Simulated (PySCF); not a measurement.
Spectra and structures to be paired. Computed with PySCF 2.14.0, density-fitted response routines, TDDFT wB97X-D/def2-SVPD, vertical, gas phase, core orbitals frozen in the response. Geometries: GFN2-xTB; one conformer of each isolated species. Triplets are in the Tamm–Dancoff approximation.

A. `C[SiH]1CC1`
B. `Fc1conn1`
C. `Cc1nnsc1C`
D. `C=N[SiH2]C#CC`

Lowest singlet levels (six at most, fewer where fewer were computed) with oscillator strengths:

1. 215 nm (f 0.008); 202 nm (f 0.114); 172 nm (f 0.001); 155 nm (f 0.017); 155 nm (f 0.027); 149 nm (f 0.009); T1 4.02 eV
2. 299 nm (f 0.002); 231 nm (f 0.044); 211 nm (f 0.075); 206 nm (f 0.001); 190 nm (f 0.068); 188 nm (f 0.007); T1 3.44 eV
3. 185 nm (f 0.005); 184 nm (f 0.225); 182 nm (f 0.012); 173 nm (f 0.001); 161 nm (f 0.021); 159 nm (f 0.001); T1 5.40 eV
4. 299 nm (f 0.000); 208 nm (f 0.000); 201 nm (f 0.042); 195 nm (f 0.000); 191 nm (f 0.031); 174 nm (f 0.035); T1 3.59 eV

Question: Which spectrum belongs to which structure?

Answer: 1 = B, 2 = C, 3 = A, 4 = D.
- A: S1 at 6.70 eV, HOMO→LUMO (82%), HOMO→LUMO+2 (12%); Löwdin shares by element: HOMO carbon 52% or more, silicon 28% (atoms not listed hold the other 20%); LUMO silicon 33%, carbon 24% or more, hydrogen 19% or more (atoms not listed hold the other 24%); HOMO -8.43 and LUMO 2.31 eV; point group Cs.
- B: S1 at 5.75 eV, HOMO-1→LUMO (98%); Löwdin shares by element: HOMO carbon 52%, nitrogen 18% or more, fluorine 13% (atoms not listed hold the other 17%); LUMO nitrogen 49%, oxygen 20%, carbon 19% or more; HOMO -10.28 and LUMO 0.17 eV; point group Cs.
- C: S1 at 4.14 eV, HOMO→LUMO (97%); Löwdin shares by element: HOMO nitrogen 73%, sulfur 14%, carbon 8% or more; LUMO nitrogen 40%, sulfur 26%, carbon 20% or more; HOMO -9.06 and LUMO 0.40 eV.
- D: S1 at 4.15 eV, HOMO→LUMO (95%); Löwdin shares by element: HOMO nitrogen 55%, carbon 16% or more, silicon 6%, hydrogen 6% or more (atoms not listed hold the other 17%); LUMO carbon 42% or more, nitrogen 34%, hydrogen 14% or more; HOMO -8.83 and LUMO 1.14 eV.
C and D have S1 within 0.02 eV of each other; their strongest listed levels stand at 5.88 eV (f 0.075) and 6.18 eV (f 0.042).

Timing: 4 timed runs behind this (TDDFT wB97X-D/def2-SVPD; inputs of 7 to 13 atoms) needed 10 to 31 s of wall time each, on one thread of Arm Neoverse N1 (where recorded). Some hosts were shared, so the times are rough.
